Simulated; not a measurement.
```yaml
crystal:
  periodic: [false, false, false]
  atoms:
    - {symbol: B, position_ang: [-0.065726, 0.069810, -0.011200]}
    - {symbol: B, position_ang: [3.533592, -1.032376, -2.815018]}
    - {symbol: B, position_ang: [-2.324471, 0.460716, 2.120638]}
    - {symbol: B, position_ang: [-1.176878, 0.262968, 1.036769]}
    - {symbol: B, position_ang: [2.157276, -0.234729, -2.203114]}
    - {symbol: B, position_ang: [1.058565, -0.135312, -1.059188]}
    - {symbol: H, position_ang: [-3.182369, 0.608912, 2.931112]}
basis:
  gaussian: {orbitals: def2-TZVP, initial_orbitals: start.molden}
total_charge: 1
hamiltonian: {xc: hf}
scf: {omitted_lower_state_checks: [starts]}
output: {orbitals: {seedname: orbitals}}
```

The file start.molden holds the orbitals of an earlier run on this structure, at another level or in another basis.

```sh
$ dft run in.yaml --threads 4 --pin off --events-out ev --progress --plain --max-ram 3916MiB
```

It prints (some lines left out):

```
Functional definition: HF
1394 factors; their error is unknown
mean field evaluation 1: about -4026.1361 eV, gradient 2.0e1 eV
mean field evaluation 2: about -4028.0738 eV, gradient 3.5e0 eV
mean field evaluation 4: about -4028.2240 eV, gradient 2.0e-2 eV
mean field evaluation 8: about -4028.2299 eV, gradient 4.1e-2 eV
mean field evaluation 16: about -4028.2300 eV, gradient 1.0e-4 eV
mean field evaluation 32: about -4028.2300 eV, gradient 8.2e-3 eV
Error: the lowest state found, at -4028.229982313 eV with a gradient of 8.12e-3 eV, was not shown to be a converged minimum: no further step was taken; its lowest curvature is 3.15e-2 eV
```

Task: Can the result of this run be used?

Result: No. The run stopped with an error.

Timing: the calculation behind this (7 atoms in its input) lasted 4.2 s of wall time on 4 threads of Arm Neoverse V2. The host was shared, and the program was a development build.
